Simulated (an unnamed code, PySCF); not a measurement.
System: TeO (charge 0, triplet). 
Coordinates optimised at B3LYP-D3(BJ)/def2-TZVP (unnamed code):
```xyz
2

O      0.0000     0.0000    -1.5851
Te     0.0000     0.0000     0.2439
```
Charge 0, spin multiplicity 3.

Wanted: vertical electron affinity (to the doublet state of charge -1; a negative value means that the extra electron is unbound and the number depends on the basis; each state is the SCF solution reached for its spin; for the doublet T1 is 0.065; for the triplet the Hartree-Fock reference is unstable and T1 is 0.027), in eV. Correlated levels leave the core frozen; radicals and triplets are spin-unrestricted; no spin-orbit term is included. The frozen core is the preceding noble-gas configuration, with the filled d and f shells of earlier blocks. Elements after Kr use the def2 effective core potentials (scalar-relativistic). Anions need diffuse functions: plain sets have none, and the def2-D sets add few, on some elements no p functions. 

```json
[
 {"level": "RI-HF/def2-TZVPPD", "program": "unnamed code", "vertical electron affinity (eV)": "(withheld)"},
 {"level": "SVWN5/def2-TZVPD", "program": "unnamed code", "vertical electron affinity (eV)": "1.65"},
 {"level": "B3LYP/def2-TZVPD", "program": "unnamed code", "vertical electron affinity (eV)": "1.61"},
 {"level": "PBE0/def2-TZVPD", "program": "unnamed code", "vertical electron affinity (eV)": "1.53"},
 {"level": "M06-2X/def2-TZVPD", "program": "PySCF", "vertical electron affinity (eV)": "1.53"},
 {"level": "CAM-B3LYP/def2-TZVPD", "program": "unnamed code", "vertical electron affinity (eV)": "1.65"},
 {"level": "wB97X-V/def2-TZVPD", "program": "unnamed code", "vertical electron affinity (eV)": "(withheld)"},
 {"level": "wB97X/def2-TZVPD", "program": "unnamed code", "vertical electron affinity (eV)": "1.61"},
 {"level": "RI-MP2/def2-TZVPPD", "program": "unnamed code", "vertical electron affinity (eV)": "1.61"},
 {"level": "RI-MP2/def2-QZVPPD", "program": "unnamed code", "vertical electron affinity (eV)": "(withheld)"},
 {"level": "CCSD/def2-SVPD", "program": "unnamed code", "vertical electron affinity (eV)": "(withheld)"},
 {"level": "CCSD/def2-TZVPPD", "program": "unnamed code", "vertical electron affinity (eV)": "1.42"},
 {"level": "CCSD/def2-QZVPPD", "program": "unnamed code", "vertical electron affinity (eV)": "1.53"},
 {"level": "CCSD(T)/def2-QZVPPD", "program": "unnamed code", "vertical electron affinity (eV)": "1.48"}
]
```

Fill in the missing entries.


- RI-HF/def2-TZVPPD, vertical electron affinity (eV): 0.93
- wB97X-V/def2-TZVPD, vertical electron affinity (eV): 1.62
- RI-MP2/def2-QZVPPD, vertical electron affinity (eV): 1.73
- CCSD/def2-SVPD, vertical electron affinity (eV): 1.33
